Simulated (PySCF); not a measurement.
## Finite-field polarisability of V²⁺ (vanadium, charge +2)

[Ar] 3d3, high-spin 4F determinant. Computed with PySCF 2.14 in def2-QZVPPD, with no relativity, point nucleus. Frozen: [Ar]. Energy changes in a uniform field (μhartree):

```json
{"axis": "x", "F (au)": "0.0072", "HF": "-100.761", "MP2": "-103.499", "CCSD": "-104.845", "CCSD(T)": "-104.977"}
{"axis": "x", "F (au)": "0.0144", "HF": "-403.176", "MP2": "-414.144", "CCSD": "-419.540", "CCSD(T)": "-420.066"}
{"axis": "y", "F (au)": "0.0072", "HF": "-100.761", "MP2": "-103.499", "CCSD": "-104.845", "CCSD(T)": "-104.977"}
{"axis": "y", "F (au)": "0.0144", "HF": "-403.176", "MP2": "-414.144", "CCSD": "-419.540", "CCSD(T)": "-420.066"}
{"axis": "z", "F (au)": "0.0072", "HF": "-100.761", "MP2": "-103.499", "CCSD": "-104.845", "CCSD(T)": "-104.977"}
{"axis": "z", "F (au)": "0.0144", "HF": "-403.176", "MP2": "-414.144", "CCSD": "-419.540", "CCSD(T)": "-420.066"}
```

Problem. Derive α along x at CCSD(T) from the two fields.

Solution. With ΔE = −αF²/2 − γF⁴/24, α = −(16 ΔE(F) − ΔE(2F))/(6F²) = 4.050 bohr³.

Problem. And the mean polarisability at each level?

Solution. HF 3.887, MP2 3.993, CCSD 4.044, CCSD(T) 4.050 bohr³.
